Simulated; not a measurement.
Reactions of `C[CH2][Sn][CH2]C`.

Program: an electronic-structure code. Geometries: PBE0-D4/def2-TZVP. ΔE: electronic, gas phase. CCSD(T)/CBS is the MP2 limit (def2-TZVPP, def2-QZVPP) plus CCSD(T) − MP2 in def2-TZVPP, frozen cores. This one scheme is used for every species, atoms too. DFT in def2-TZVPP. No spin–orbit coupling; open shells (•) take unrestricted orbitals. Spin–orbit coupling would lower the free atoms: a little for C; strongly for Sn. Elements past krypton have def2 core potentials. Bonds to Br, Sn are less sure, by a few kJ/mol each and by 10 to 20 or more in all where they break to atoms, as the def2 sets lack core-valence functions. Scalar relativity is left out up to krypton. Each species was taken in one conformer, which may not be the lowest.

```csv
reaction,B97M-V (kJ/mol),CCSD/CBS(def2) (kJ/mol),CCSD(T)/CBS(def2) (kJ/mol)
`C[CH2][Sn][CH2]C` + H₂O → `C[CH2][Sn][OH]` + `CC`,-125,-104,-103
`C[CH2][Sn][CH2]C` + H–F → `C[CH2][Sn][F]` + `CC`,-169,-143,-139
`C[CH2][Sn][CH2]C` + HCl → `C[CH2][Sn][Cl]` + `CC`,-195,-181,-177
`C[CH2][Sn][CH2]C` + HBr → `C[CH2][Sn][Br]` + `CC`,-205,-198,-194
`C[CH2][Sn][CH2]C` → 4 C• + 10 H• + Sn•,5511,5445,5513
`C[CH2][Sn][CH2]C` + NH₃ → `C[CH2][Sn][NH2]` + `CC`,-93,-83,-83
```

Largest T1 diagnostic: 0.016, for `C[CH2][Sn][OH]`.

Wall-clock times of runs on species here: PBE0-D4/def2-TZVP vibrational analysis (11 runs), 0.8 s to 2.4 min each. They ran on 2 to 4 threads of various AMD EPYC, Arm Neoverse and Intel Xeon processors (where recorded), plus one NVIDIA H100 GPU for one of the runs. Some shared hosts and GPUs; development build.
